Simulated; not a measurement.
Values are calculated unless marked as measured or tabulated.
Species: Cf. Configuration: [Rn] 5f10 7s1 7p1 (not the ground configuration).

Level of theory: Dirac Kohn-Sham, BLYP, spin-unpolarised, spherical densities, point nucleus; open shells are shared between the two j in proportion to 2j + 1 (a radial shooting solver on a logarithmic mesh with Libxc functionals).

Energy parts (eV):
total: -900982.21
kinetic: 1151036.83
electron-nucleus: -2369959.28
Hartree: 332667.42
exchange-correlation: -14727.18

Orbitals (lengths in bohr, moments of r in powers of bohr; r(90%) holds 90 % of the orbital's charge):
orbital      occ.  eigenvalue (eV)   <1/r>  r(90%)  small-component weight
1s1/2           2        -135465.9   139.0  0.0231                1.49e-01
2s1/2           2        -25925.18   35.63  0.0813                3.55e-02
2p1/2           2        -25035.81   35.45  0.0700                3.56e-02
2p3/2           4        -19761.23   24.53  0.0848                2.92e-02
3s1/2           2        -6673.526   12.84   0.197                1.23e-02
3p1/2           2        -6271.690   12.71   0.190                1.22e-02
3p3/2           4        -5036.033   9.808   0.217                1.03e-02
3d3/2           4        -4420.906   9.713   0.193                1.02e-02
3d5/2           6        -4180.268   9.171   0.201                9.79e-03
4s1/2           2        -1761.445   5.502   0.413                4.56e-03
4p1/2           2        -1577.564   5.380   0.414                4.46e-03
4p3/2           4        -1245.232   4.386   0.468                3.73e-03
4d3/2           4        -959.2919   4.213   0.471                3.52e-03
4d5/2           6        -899.7627   4.022   0.486                3.35e-03
4f5/2           6        -522.9981   3.778   0.482                3.01e-03
4f7/2           8        -506.6844   3.706   0.489                2.94e-03
5s1/2           2        -401.9641   2.486   0.831                1.56e-03
5p1/2           2        -327.3558   2.369   0.865                1.46e-03
5p3/2           4        -242.8006   1.991   0.980                1.19e-03
5d3/2           4        -134.7923   1.771    1.10                9.74e-04
5d5/2           6        -122.2541   1.695    1.14                9.14e-04
6s1/2           2         -57.5434   1.032    1.86                3.74e-04
6p1/2           2         -35.7103  0.9101    2.11                2.96e-04
6p3/2           4         -22.7784  0.7412    2.54                2.05e-04
5f5/2     4.28571          -6.3462   1.152    1.92                4.59e-04
7s1/2           1          -5.0155  0.3324    5.58                4.01e-05
5f7/2     5.71429          -4.7314   1.111    2.02                4.31e-04
7p1/2    0.333333          -2.0363  0.2430    7.79                2.01e-05
7p3/2    0.666667          -1.3457  0.1975    9.52                1.34e-05

The highest occupied level is 7p3/2 at -1.346 eV. Summed over all electrons, <r^2> = 112.3 bohr^2, which gives a Langevin (diamagnetic) susceptibility term of -88.9 x 10^-6 cm^3/mol.

Cost: the calculation behind this took 0.27 s of wall time on one thread (processor not recorded).
